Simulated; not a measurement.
The rubidium ion Rb2+, configuration [Ar] 3d10 4s2 4p5.

Calculated with a radial shooting solver on a logarithmic mesh with Libxc functionals: Dirac Kohn-Sham, Wu-Cohen GGA, spin-unpolarised, spherical densities, finite nucleus; open shells fill j = l - 1/2 first; Fermi nuclear charge, rms radius 4.2036 fm.

Energy parts (eV):
part                       energy
total                  -81082.292
kinetic                 83391.752
electron-nucleus      -195122.617
Hartree                 33361.280
exchange-correlation    -2712.707

Orbitals (lengths in bohr, moments of r in powers of bohr; <r^-3> diverges for s and p1/2; r(90%) holds 90 % of the orbital's charge):
orbital  occ.  eigenvalue (eV)       <r^4>  r(90%)  <r^-3>  small-component weight
1s1/2       2        -15045.04  0.00001235  0.0721       -                1.81e-02
2s1/2       2        -2026.731    0.002400   0.275       -                3.61e-03
2p1/2       2        -1840.704    0.001632   0.249       -                3.61e-03
2p3/2       4        -1779.907    0.001782   0.255    1566                3.51e-03
3s1/2       2        -317.4651      0.1415   0.759       -                8.97e-04
3p1/2       2        -250.7802      0.1570   0.779       -                8.46e-04
3p3/2       4        -241.6370      0.1699   0.795   237.9                8.20e-04
3d3/2       4        -124.7624      0.2328   0.852   31.78                7.03e-04
3d5/2       6        -123.2093      0.2393   0.858   30.62                6.96e-04
4s1/2       2         -50.3545       8.094    2.08       -                1.64e-04
4p1/2       2         -34.3912       14.37    2.41       -                1.28e-04
4p3/2       3         -33.4019       15.49    2.45   25.85                1.24e-04

The highest occupied level is 4p3/2 at -33.402 eV. For comparison, the ionisation energy in NIST's Atomic Spectra Database is 39.247 eV (semi-empirical). In exact Kohn-Sham theory the highest level is minus the ionisation energy, but local and semilocal functionals leave it too shallow, through self-interaction and a potential that decays too fast; potentials with the right tail come closer. The density falls to 0.001 e/bohr^3 at r = 3.40 bohr. Summed over all electrons, <r^2> = 26.00 bohr^2, which gives a Langevin (diamagnetic) susceptibility term of -20.6 x 10^-6 cm^3/mol. The electron density at the nucleus is 5.49e+04 e/bohr^3.

Run on one thread of a shared host, so times are rough (Arm Neoverse N1): 0.13 s of CPU time, 0.13 s wall, 14 iterations on 2198 mesh points.

Beside tabulated values, note that spin-unpolarised runs miss the spin-polarisation part of the exchange energy of open shells.
